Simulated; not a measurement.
Ionisation ladder of berkelium, from Bk LXXXIX to Bk XCVII. Each ion is in the ground configuration listed by NIST, and IE = E(next ion) - E(this ion), with E = 0 for the bare nucleus. Calculated with a radial shooting solver on a logarithmic mesh with Libxc functionals: scalar-relativistic Kohn-Sham, PBE, spin-polarised, spherical densities, finite nucleus; open shells are filled with parallel spins first (spin-orbit coupling, left out, can overturn this in heavy ions); Fermi nuclear charge, rms radius 5.82 fm (estimated from 0.836 A^(1/3) + 0.57 fm).

Bk LXXXIX: configuration [He] 2s2 2p5; E (hartree) -19393.4571; IE, Delta-SCF (eV) 30133; IE, NIST (eV) 28800; kind theory; error (eV) +1333.4
Bk XC: configuration [He] 2s2 2p4; E (hartree) -18286.0742; IE, Delta-SCF (eV) 30585; IE, NIST (eV) 29300; kind theory; error (eV) +1285.1
Bk XCI: configuration [He] 2s2 2p3; E (hartree) -17162.0937; IE, Delta-SCF (eV) 31192; IE, NIST (eV) 29800; kind theory; error (eV) +1392.0
Bk XCII: configuration [He] 2s2 2p2; E (hartree) -16015.8094; IE, Delta-SCF (eV) 31663; IE, NIST (eV) 35500; kind theory; error (eV) -3837.1
Bk XCIII: configuration [He] 2s2 2p1; E (hartree) -14852.2206; IE, Delta-SCF (eV) 32125; IE, NIST (eV) 36200; kind theory; error (eV) -4074.9
Bk XCIV: configuration [He] 2s2; E (hartree) -13671.6456; IE, Delta-SCF (eV) 37085; IE, NIST (eV) 37000; kind theory; error (eV) +84.9
Bk XCV: configuration [He] 2s1; E (hartree) -12308.7991; IE, Delta-SCF (eV) 37578; IE, NIST (eV) 37458; kind theory; error (eV) +120.3
Bk XCVI: configuration [He]; E (hartree) -10927.8359; IE, Delta-SCF (eV) 147632; IE, NIST (eV) 146917; kind theory; error (eV) +715.1
Bk XCVII: configuration 1s1; E (hartree) -5502.4552; IE, Delta-SCF (eV) 149729; IE, NIST (eV) 149398; kind theory; error (eV) +331.4

Reference values: NIST Atomic Spectra Database (exp. = measured, semi-emp. = semi-empirical, theory = theoretical value adopted there). Errors are taken from the NIST values before rounding. The ionisation energy per charge of the ion left behind rises most, in proportion, at Bk XCVI ([He]), from 395.56 to 1537.8 eV. Open shells are spherical and high-spin; term and fine-structure splittings are not resolved. Spin-orbit splitting is averaged out at the scalar-relativistic level.

Time and hardware: 9 timed runs behind this took 0.03 to 0.08 s of wall time each (median 0.07 s), on one thread (processor not recorded).
